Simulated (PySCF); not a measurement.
PySCF input file for F3GeHO, SMILES [F][Ge]([F])([F])[OH], B3LYP/def2-TZVP. The structure is a stationary point at PBE-D3(BJ)/def2-SVP. The structure was generated by enumeration, and PubChem lists no compound with its InChIKey, so it may never have been made. One conformer was computed; it need not be the lowest.

```python
import numpy as np
from pyscf import gto, scf, dft, lo
from pyscf.data import radii
from pyscf.prop.polarizability import rks as pol

mol = gto.M(
    atom='''
    O     0.07566680    1.76308906    0.00000001
    Ge    0.00748930    0.00915855    0.00000000
    F    -0.81368981   -0.62843900   -1.38434177
    F     1.62482431   -0.58172641   -0.00000003
    F    -0.81368977   -0.62843903    1.38434178
    H    -0.82199463    2.14965370    0.00000003
    ''',
    basis='def2-TZVP',
    charge=0,
    spin=0,
    symmetry=True,
    max_memory=1600,
    verbose=4,
)
mf = dft.RKS(mol, xc='b3lyp').density_fit(auxbasis='def2-universal-jkfit')
mf.grids.level = 3
mf.conv_tol = 1e-10
mf.max_cycle = 100
mf.kernel()
mf.analyze()

# [left out here: the lines that compute and print the populations, bond orders and multipoles]
```

Program output:

```
PySCF version 2.14.0

[INPUT] verbose = 4
[INPUT] num. atoms = 6
[INPUT] num. electrons = 68
[INPUT] charge = 0
[INPUT] spin (= nelec alpha-beta = 2S) = 0
[INPUT] symmetry True subgroup None
[INPUT] Mole.unit = angstrom
[INPUT] Symbol           X                Y                Z      unit          X                Y                Z       unit  Magmom
[INPUT]  1 O      0.075666800000   1.763089060000   0.000000010000 AA    0.142989528722   3.331755456617   0.000000018897 Bohr   0.0
[INPUT]  2 Ge     0.007489300000   0.009158550000   0.000000000000 AA    0.014152725865   0.017307151198   0.000000000000 Bohr   0.0
[INPUT]  3 F     -0.813689810000  -0.628439000000  -1.384341770000 AA   -1.537650891249  -1.187577595996  -2.616026808096 Bohr   0.0
[INPUT]  4 F      1.624824310000  -0.581726410000  -0.000000030000 AA    3.070472946435  -1.099303594326  -0.000000056692 Bohr   0.0
[INPUT]  5 F     -0.813689770000  -0.628439030000   1.384341780000 AA   -1.537650815660  -1.187577652687   2.616026826993 Bohr   0.0
[INPUT]  6 H     -0.821994630000   2.149653700000   0.000000030000 AA   -1.553344726563   4.062256755658   0.000000056692 Bohr   0.0

nuclear repulsion = 443.68108717093
point group symmetry = Cs
symmetry origin: [-1.66740542e-09 -5.00221622e-09 -1.94530637e-09]
symmetry axis x: [ 1.00000000e+00 -1.37389464e-08 -1.68811065e-08]
symmetry axis y: [-1.37389462e-08 -1.00000000e+00  1.31491741e-08]
symmetry axis z: [1.68811067e-08 1.31491738e-08 1.00000000e+00]
num. orbitals of irrep A' = 110
num. orbitals of irrep A" = 68
number of shells = 64
number of NR pGTOs = 292
number of NR cGTOs = 178
basis = def2-TZVP
ecp = {}


******** <class 'pyscf.df.df_jk.DFSymAdaptedRKS'> ********
method = DFSymAdaptedRKS
initial guess = minao
damping factor = 0
level_shift factor = 0
DIIS = <class 'pyscf.scf.diis.CDIIS'>
diis_start_cycle = 1
diis_space = 8
diis_damp = 0
SCF conv_tol = 1e-10
SCF conv_tol_grad = None
SCF max_cycles = 100
direct_scf = False
XC library pyscf.dft.libxc version 7.1.2
    S. Lehtola, C. Steigemann, M. J. T. Oliveira, and M. A. L. Marques,  SoftwareX 7, 1–5 (2018)
XC functionals = b3lyp
    P. J. Stephens, F. J. Devlin, C. F. Chabalowski, and M. J. Frisch,  J. Phys. Chem. 98, 11623 (1994)
radial grids:
    Treutler-Ahlrichs [JCP 102, 346 (1995); DOI:10.1063/1.469408] (M4) radial grids

becke partition: Becke, JCP 88, 2547 (1988); DOI:10.1063/1.454033
pruning grids: <function nwchem_prune>
grids dens level: 3
symmetrized grids: True
atomic radii adjust function: <function treutler_atomic_radii_adjust>
small_rho_cutoff = 0
Freeze 0 electrons in irreps []
    68 free electrons in irreps A' A"
Set gradient conv threshold to 1e-05
Initial guess from minao.
tot grids = 87320
******** <class 'pyscf.df.df.DF'> ********
auxbasis = def2-universal-jkfit
init E= -2452.34849916887
HOMO (A") = -0.441716987448991  LUMO (A') = -0.111284702178622  gap/eV = 8.99152
cycle= 1 E= -2452.42244161606  delta_E= -0.0739  |g|= 1.46  |ddm|= 2.25
HOMO (A") = -0.252369036817626  LUMO (A') = -0.0528513879525434  gap/eV = 5.42915
cycle= 2 E= -2451.79760322161  delta_E= 0.625  |g|= 2.55  |ddm|= 1.94
HOMO (A") = -0.397769294417716  LUMO (A') = -0.0824912249808989  gap/eV = 8.57915
cycle= 3 E= -2452.71724149986  delta_E= -0.92  |g|= 0.108  |ddm|= 1.28
HOMO (A") = -0.371862811099227  LUMO (A') = -0.0755248000123885  gap/eV = 8.06377
cycle= 4 E= -2452.71748112143  delta_E= -0.00024  |g|= 0.0988  |ddm|= 0.0954
HOMO (A") = -0.383044379136791  LUMO (A') = -0.0765081157845273  gap/eV = 8.34128
cycle= 5 E= -2452.71886873859  delta_E= -0.00139  |g|= 0.0253  |ddm|= 0.0503
HOMO (A") = -0.381777452996928  LUMO (A') = -0.076644255124549  gap/eV = 8.30310
cycle= 6 E= -2452.71895335202  delta_E= -8.46e-05  |g|= 0.00395  |ddm|= 0.012
HOMO (A") = -0.382293758291269  LUMO (A') = -0.0765449394930613  gap/eV = 8.31985
cycle= 7 E= -2452.71895593214  delta_E= -2.58e-06  |g|= 0.000811  |ddm|= 0.00243
HOMO (A") = -0.382298669507904  LUMO (A') = -0.0765761283867334  gap/eV = 8.31913
cycle= 8 E= -2452.71895599858  delta_E= -6.64e-08  |g|= 0.000491  |ddm|= 0.000549
HOMO (A") = -0.382341851841623  LUMO (A') = -0.0765837420345008  gap/eV = 8.32010
cycle= 9 E= -2452.71895603294  delta_E= -3.44e-08  |g|= 8.49e-05  |ddm|= 0.000241
HOMO (A") = -0.382328284491919  LUMO (A') = -0.0765779743436141  gap/eV = 8.31989
cycle= 10 E= -2452.71895603419  delta_E= -1.25e-09  |g|= 1.11e-05  |ddm|= 4.95e-05
HOMO (A") = -0.382327587748911  LUMO (A') = -0.0765787525263946  gap/eV = 8.31985
cycle= 11 E= -2452.71895603421  delta_E= -1.73e-11  |g|= 2.99e-06  |ddm|= 9.63e-06
HOMO (A") = -0.382327868954157  LUMO (A') = -0.076578560515145  gap/eV = 8.31986
Extra cycle  E= -2452.71895603422  delta_E= -5.91e-12  |g|= 4.7e-06  |ddm|= 3.81e-06
converged SCF energy = -2452.71895603422
**** SCF Summaries ****
Total Energy =                       -2452.718956034218081
Nuclear Repulsion Energy =             443.681087170930198
One-electron Energy =                -4300.506795372926717
[...]
MO #167 (A" #65), energy= 8.51135405441527 occ= 0
MO #168 (A' #103), energy= 8.51457906479019 occ= 0
MO #169 (A" #66), energy= 8.54170441591679 occ= 0
MO #170 (A' #104), energy= 8.55865841069532 occ= 0
MO #171 (A' #105), energy= 8.57071971651387 occ= 0
MO #172 (A' #106), energy= 8.79311176923154 occ= 0
MO #173 (A" #67), energy= 8.87490252558823 occ= 0
MO #174 (A' #107), energy= 8.87490476107242 occ= 0
MO #175 (A' #108), energy= 43.4795946725124 occ= 0
MO #176 (A' #109), energy= 56.7812020795365 occ= 0
MO #177 (A" #68), energy= 56.8883101775306 occ= 0
MO #178 (A' #110), energy= 56.9031067770255 occ= 0
 ** Mulliken pop on meta-lowdin orthogonal AOs  **
 ** Mulliken pop  **
pop of  0 O 1s            1.99994
pop of  0 O 2s            1.67843
pop of  0 O 3s            0.00298
pop of  0 O 4s            0.00082
pop of  0 O 5s            0.00007
pop of  0 O 2px           1.56113
pop of  0 O 2py           1.52304
pop of  0 O 2pz           1.89611
pop of  0 O 3px           0.00262
pop of  0 O 3py           0.00382
pop of  0 O 3pz           0.00354
pop of  0 O 4px           0.00041
pop of  0 O 4py           0.00080
pop of  0 O 4pz           0.00018
pop of  0 O 3dxy          0.00219
pop of  0 O 3dyz          0.00120
pop of  0 O 3dz^2         0.00286
pop of  0 O 3dxz          0.00142
pop of  0 O 3dx2-y2       0.00464
pop of  0 O 4dxy          0.00016
pop of  0 O 4dyz          0.00016
pop of  0 O 4dz^2         0.00036
pop of  0 O 4dxz          0.00009
pop of  0 O 4dx2-y2       0.00038
pop of  0 O 4f-3          0.00035
pop of  0 O 4f-2          0.00002
pop of  0 O 4f-1          0.00015
pop of  0 O 4f+0          0.00014
pop of  0 O 4f+1          0.00024
pop of  0 O 4f+2          0.00001
pop of  0 O 4f+3          0.00003
pop of  1 Ge 1s           1.99998
pop of  1 Ge 2s           1.99967
pop of  1 Ge 3s           1.99886
pop of  1 Ge 4s           0.78630
pop of  1 Ge 5s           0.01443
pop of  1 Ge 6s           0.00097
pop of  1 Ge 2px          1.99995
pop of  1 Ge 2py          1.99995
pop of  1 Ge 2pz          1.99995
pop of  1 Ge 3px          1.99976
pop of  1 Ge 3py          1.99977
pop of  1 Ge 3pz          1.99977
pop of  1 Ge 4px          0.42394
pop of  1 Ge 4py          0.47412
pop of  1 Ge 4pz          0.44525
pop of  1 Ge 5px          0.01723
pop of  1 Ge 5py          0.01520
pop of  1 Ge 5pz          0.01670
pop of  1 Ge 6px          0.00016
pop of  1 Ge 6py          0.00014
pop of  1 Ge 6pz          0.00015
pop of  1 Ge 3dxy         1.99956
pop of  1 Ge 3dyz         1.99966
pop of  1 Ge 3dz^2        1.99956
pop of  1 Ge 3dxz         1.99961
pop of  1 Ge 3dx2-y2      1.99946
pop of  1 Ge 4dxy         0.00645
pop of  1 Ge 4dyz         0.00843
pop of  1 Ge 4dz^2        0.00694
pop of  1 Ge 4dxz         0.00722
pop of  1 Ge 4dx2-y2      0.00731
pop of  1 Ge 5dxy         0.00244
pop of  1 Ge 5dyz         0.00294
pop of  1 Ge 5dz^2        0.00175
pop of  1 Ge 5dxz         0.00210
pop of  1 Ge 5dx2-y2      0.00146
pop of  1 Ge 6dxy         0.00080
pop of  1 Ge 6dyz         0.00035
pop of  1 Ge 6dz^2        0.00047
pop of  1 Ge 6dxz         0.00057
pop of  1 Ge 6dx2-y2      0.00044
pop of  1 Ge 4f-3         0.00098
pop of  1 Ge 4f-2         0.00085
pop of  1 Ge 4f-1         0.00104
pop of  1 Ge 4f+0         0.00288
pop of  1 Ge 4f+1         0.00110
pop of  1 Ge 4f+2         0.00288
pop of  1 Ge 4f+3         0.00201
pop of  2 F 1s            1.99996
pop of  2 F 2s            1.87544
pop of  2 F 3s            0.00251
pop of  2 F 4s            0.00043
pop of  2 F 5s            0.00004
pop of  2 F 2px           1.88509
pop of  2 F 2py           1.90724
pop of  2 F 2pz           1.79528
pop of  2 F 3px           0.00109
pop of  2 F 3py           0.00137
pop of  2 F 3pz           0.00073
pop of  2 F 4px           0.00026
pop of  2 F 4py           0.00022
pop of  2 F 4pz           0.00051
pop of  2 F 3dxy          0.00067
pop of  2 F 3dyz          0.00154
pop of  2 F 3dz^2         0.00174
pop of  2 F 3dxz          0.00193
pop of  2 F 3dx2-y2       0.00056
pop of  2 F 4dxy          0.00010
pop of  2 F 4dyz          0.00025
pop of  2 F 4dz^2         0.00027
pop of  2 F 4dxz          0.00033
pop of  2 F 4dx2-y2       0.00008
pop of  2 F 4f-3          0.00001
pop of  2 F 4f-2          0.00004
pop of  2 F 4f-1          0.00004
pop of  2 F 4f+0          0.00003
pop of  2 F 4f+1          0.00005
pop of  2 F 4f+2          0.00003
pop of  2 F 4f+3          0.00001
pop of  3 F 1s            1.99996
pop of  3 F 2s            1.87084
pop of  3 F 3s            0.00208
pop of  3 F 4s            0.00045
pop of  3 F 5s            0.00003
pop of  3 F 2px           1.73583
pop of  3 F 2py           1.91228
pop of  3 F 2pz           1.93450
pop of  3 F 3px           0.00044
pop of  3 F 3py           0.00134
pop of  3 F 3pz           0.00120
pop of  3 F 4px           0.00063
pop of  3 F 4py           0.00019
pop of  3 F 4pz           0.00014
pop of  3 F 3dxy          0.00204
pop of  3 F 3dyz          0.00020
pop of  3 F 3dz^2         0.00091
pop of  3 F 3dxz          0.00137
pop of  3 F 3dx2-y2       0.00221
pop of  3 F 4dxy          0.00032
pop of  3 F 4dyz          0.00003
pop of  3 F 4dz^2         0.00016
pop of  3 F 4dxz          0.00019
pop of  3 F 4dx2-y2       0.00037
pop of  3 F 4f-3          0.00007
pop of  3 F 4f-2          0.00001
pop of  3 F 4f-1          0.00001
pop of  3 F 4f+0          0.00002
pop of  3 F 4f+1          0.00004
pop of  3 F 4f+2          0.00002
pop of  3 F 4f+3          0.00005
pop of  4 F 1s            1.99996
pop of  4 F 2s            1.87544
pop of  4 F 3s            0.00251
pop of  4 F 4s            0.00043
pop of  4 F 5s            0.00004
pop of  4 F 2px           1.88509
pop of  4 F 2py           1.90724
pop of  4 F 2pz           1.79528
pop of  4 F 3px           0.00109
pop of  4 F 3py           0.00137
pop of  4 F 3pz           0.00073
pop of  4 F 4px           0.00026
pop of  4 F 4py           0.00022
pop of  4 F 4pz           0.00051
pop of  4 F 3dxy          0.00067
pop of  4 F 3dyz          0.00154
pop of  4 F 3dz^2         0.00174
pop of  4 F 3dxz          0.00193
pop of  4 F 3dx2-y2       0.00056
pop of  4 F 4dxy          0.00010
pop of  4 F 4dyz          0.00025
pop of  4 F 4dz^2         0.00027
pop of  4 F 4dxz          0.00033
pop of  4 F 4dx2-y2       0.00008
pop of  4 F 4f-3          0.00001
pop of  4 F 4f-2          0.00004
pop of  4 F 4f-1          0.00004
pop of  4 F 4f+0          0.00003
pop of  4 F 4f+1          0.00005
pop of  4 F 4f+2          0.00003
pop of  4 F 4f+3          0.00001
pop of  5 H 1s            0.61958
pop of  5 H 2s            0.00752
pop of  5 H 3s            0.00573
pop of  5 H 2px           0.00092
pop of  5 H 2py           0.00118
pop of  5 H 2pz           0.00164
 [note: PySCF takes these on meta-Lowdin orbitals]
 ** Mulliken atomic charges  **
charge of    0O =     -0.68830
charge of    1Ge =      1.74850
charge of    2F =     -0.47785
charge of    3F =     -0.46793
charge of    4F =     -0.47785
charge of    5H =      0.36343
Dipole moment(X, Y, Z, Debye): -1.38963,  1.80393,  0.00000
Mulliken charges [-0.4966  1.17   -0.3381 -0.3315 -0.3381  0.3343] spin [0. 0. 0. 0. 0. 0.]
lowdin charges [-0.1923  0.3152 -0.1105 -0.0958 -0.1105  0.1939] spin [0. 0. 0. 0. 0. 0.]
meta_lowdin charges [-0.6883  1.7485 -0.4779 -0.4679 -0.4779  0.3634] spin [0. 0. 0. 0. 0. 0.]
IAO charges [-0.7247  1.8262 -0.4972 -0.4889 -0.4972  0.3819] spin [0. 0. 0. 0. 0. 0.]
bond order O1-Ge2: Mayer 1.157, Wiberg (Lowdin) 1.548
bond order Ge2-F3: Mayer 1.006, Wiberg (Lowdin) 1.497
bond order Ge2-F4: Mayer 1.028, Wiberg (Lowdin) 1.516
bond order Ge2-F5: Mayer 1.006, Wiberg (Lowdin) 1.497
bond order O1-H6: Mayer 0.871, Wiberg (Lowdin) 1.019
dipole / D [-1.3896  1.8039  0.    ] traceless quadrupole (Buckingham) / D A [[-0.4588 -5.9952 -0.    ]
 [-5.9952  3.5457  0.    ]
 [-0.      0.     -3.0869]]
ESP charges [-0.6006  1.0681 -0.3095 -0.2615 -0.3095  0.4129]
Isotropic polarizability 28.8074611958
Polarizability anisotropy 3.24388495968
```

The calculation finished and met its thresholds.
